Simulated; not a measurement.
Pulling on the N5–H6 bond in H6InN (SMILES N.[InH3]) (multiplicity 1 held, fragments rigid). Energies count from the point at 1.014 Å.
Geometry at that point (charge 0, multiplicity 1):
```json
[
 {"atom": "In", "x (Å)": "-0.3196", "y (Å)": "-0.0495", "z (Å)": "0.2361"},
 {"atom": "H", "x (Å)": "0.5399", "y (Å)": "-0.8025", "z (Å)": "1.5501"},
 {"atom": "H", "x (Å)": "-0.7235", "y (Å)": "1.6402", "z (Å)": "0.3527"},
 {"atom": "H", "x (Å)": "-1.2110", "y (Å)": "-1.0539", "z (Å)": "-0.8723"},
 {"atom": "N", "x (Å)": "1.6192", "y (Å)": "0.2510", "z (Å)": "-1.1964"},
 {"atom": "H", "x (Å)": "1.3560", "y (Å)": "0.6955", "z (Å)": "-2.0691"},
 {"atom": "H", "x (Å)": "2.0478", "y (Å)": "-0.6421", "z (Å)": "-1.4135"},
 {"atom": "H", "x (Å)": "2.3147", "y (Å)": "0.8332", "z (Å)": "-0.7427"}
]
```

Signs of static correlation in def2-SVP, with CASSCF(2,2), from runs.

| R (Å) | T1 of restricted CCSD | ⟨S²⟩ of UHF | largest double amplitude of restricted CCSD | weight of the CASSCF reference in MRCISD | CASSCF natural occupations |
|---|---|---|---|---|---|
| 0.811 | 0.008 | 0.000 | 0.039 | 0.910 | 1.99 0.01 |
| 0.913 | 0.009 | 0.000 | 0.039 | 0.910 | 1.99 0.01 |
| 1.014 | 0.009 | 0.000 | 0.038 | 0.909 | 1.98 0.02 |
| 1.116 | 0.009 | 0.000 | 0.038 | 0.909 | 1.97 0.03 |
| 1.217 | 0.009 | 0.000 | 0.038 | 0.908 | 1.96 0.04 |
| 1.369 | 0.010 | 0.000 | 0.038 | 0.908 | 1.94 0.06 |
| 1.521 | 0.012 | 0.086 | 0.060 | 0.908 | 1.90 0.10 |
| 1.775 | 0.015 | 0.637 | 0.120 | 0.908 | 1.80 0.20 |
| 2.028 | [?] | 0.853 | [?] | 0.908 | 1.66 0.34 |
| 2.333 | 0.025 | 0.952 | 0.366 | 0.909 | 1.46 0.54 |
| 2.738 | 0.031 | 0.993 | 0.365 | 0.909 | 1.26 0.74 |
| 3.245 | 0.036 | 1.006 | 0.688 | 0.909 | 1.12 0.88 |

Fill in the missing entries.


- 2.028, T1 of restricted CCSD: 0.019
- 2.028, largest double amplitude of restricted CCSD: 0.233

Doubts at one or more of the structures used: a restricted determinant that unrestricted orbitals would lower (R-CCSD(T)/def2-SVP); other coupled-cluster roots lie near (R-CCSD(T)/def2-SVP); a spin-contaminated determinant (U-CCSD(T)/def2-SVP); T1 above 0.05 (U-CCSD(T)/def2-SVP).
